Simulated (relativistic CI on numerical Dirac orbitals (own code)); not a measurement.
Computed by Dirac-Coulomb-Breit CI, KLI orbitals optimised for each configuration, QED by a radiative potential, unscaled Slater integrals (own radial code, finite nucleus).

The strongest absorption lines from the ground level of an ion, among the configurations computed and to levels below about 860 eV (vacuum wavelength in Å, gf): 14.538 (0.43), 29.287 (4), 29.785 (1), 31.491 (1.5), 41.943 (4), 45.577 (1), 47.063 (1.6), 48.697 (0.75).

Question: Which ion is it?
A. Tl44+
B. At48+
C. At46+
D. Ir40+

Answer: B. At48+ has 37 electrons and the ground level 4s²4p⁶4d ²D3/2; the strongest line goes to 4s²4p⁵4d² ²D°3/2. The pattern of lines fixes the number of electrons, and along that sequence the line energies rise steadily with the charge (about as its square where n changes within one kind of shell, about linearly where n is kept but much faster in heavy ions where fine structure, which grows about as Z⁴, sets the gap, and irregularly where shells cross), which fixes Z. Configurations outside the model, such as inner-shell arrays, can give stronger lines. At this charge energies of transitions that change n are usually good to better than 1 %, and those within a shell (Δn = 0) to a few per cent.

LS names give the leading component of a level, which can be under half, so a name can repeat, a term be missing and a line seem to break the LS rules.

The run behind this took 2.6 s on one thread of Arm Neoverse N1. The host was shared with other jobs.
